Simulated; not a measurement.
Reactions of `C[SiH2][AlH][GaH2]`.

Calculated with an electronic-structure code (gas phase, PBE0-D4/def2-TZVP geometries, no zero-point term in ΔE). CCSD(T)/CBS is the MP2 limit (def2-TZVPP, def2-QZVPP) plus CCSD(T) − MP2 in def2-TZVPP, frozen cores. This one scheme is used for every species. For Ga outer-core shells are correlated without core-valence functions, which leaves a few kJ/mol of doubt a bond. Scalar relativity is left out up to krypton. One conformer a species, not always the lowest.

Question: Order these by ΔE at CCSD(T)/CBS, lowest first. (Estimate.)
A. `C[SiH2][AlH][GaH2]` + `FC[SiH](F)F` → `C[SiH2][SiH](F)F` + `F[CH2][AlH][GaH2]`
B. `C[SiH2][AlH][GaH2]` + CH₄ → `[CH3][AlH][SiH2]C` + `[GaH3]`
C. `C[SiH2][AlH][GaH2]` + `[AlH2][SiH2]P` → `C[SiH2][AlH][AlH2]` + `P[SiH2][GaH2]`
D. `C[SiH2][AlH][GaH2]` + `BC` → `C[BH][AlH][SiH2]C` + `[GaH3]`
E. `C[SiH2][AlH][GaH2]` + H–F → `C[SiH2][AlH][F]` + `[GaH3]`
F. `C[SiH2][AlH][GaH2]` + NH₃ → `[NH2][AlH][GaH2]` + `C[SiH3]`
G. `C[SiH2][AlH][GaH2]` → `[SiH3][CH2][AlH][GaH2]`

Answer: E (-1.63 eV), F (-0.98 eV), G (-0.13 eV), C (+0.09 eV), A (+0.18 eV), B (+0.40 eV), D (+0.63 eV).

Largest T1 diagnostic: 0.014, for `P[SiH2][GaH2]`.

Wall-clock times of runs on species here (2 to 15 atoms): PBE0-D4/def2-TZVPP single point (18 runs), 0.15 to 5.5 s each; PBE0-D4/def2-TZVP vibrational analysis (17 runs), 1.2 s to 2.8 min each. They ran on 2 to 4 threads of various AMD EPYC, Arm Neoverse and Intel Xeon processors (where recorded). Some hosts were shared, so the times are rough. The program was a development build.
